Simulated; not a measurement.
`CB1B[SiH2]1` + H₂ → `B1B[SiH2]1` + CH₄  (hydrogenolysis of a B–C bond)

Calculated with an electronic-structure code (gas phase, PBE0-D4/def2-TZVP geometries, no zero-point term in ΔE). CBS: MP2 limit from def2 TZ/QZ plus the TZ coupled-cluster correction, frozen cores. This one scheme is used for every species.

| species | CCSD(T)/CBS(def2) energy (Eh) |
| --- | --- |
| `CB1B[SiH2]1` | -380.25191 |
| H₂ | -1.17544 |
| `B1B[SiH2]1` | -340.97257 |
| CH₄ | -40.46206 |

(1) Work out ΔE.

Largest T1 diagnostic among the species: 0.015.

Answers

(1) ΔE = (-340.97257) + (-40.46206) − (-380.25191) − (-1.17544) = -0.00728 Eh = -0.20 eV.

In def2-TZVPP, CCSD(T) changes the Hartree–Fock value by +0.07 eV (the triples alone add +0.03 eV) and MP2 changes it by +0.09 eV. From PBE to PBE0 (25 % exact exchange), in def2-TZVPP and without D4, ΔE moves by −0.04 eV.

Wall-clock times of runs on species here: PBE0-D4/def2-TZVP vibrational analysis (4 runs), 0.15 s to 2 min each. They ran on 2 threads of Arm Neoverse V2 (where recorded). Some shared hosts; development build.
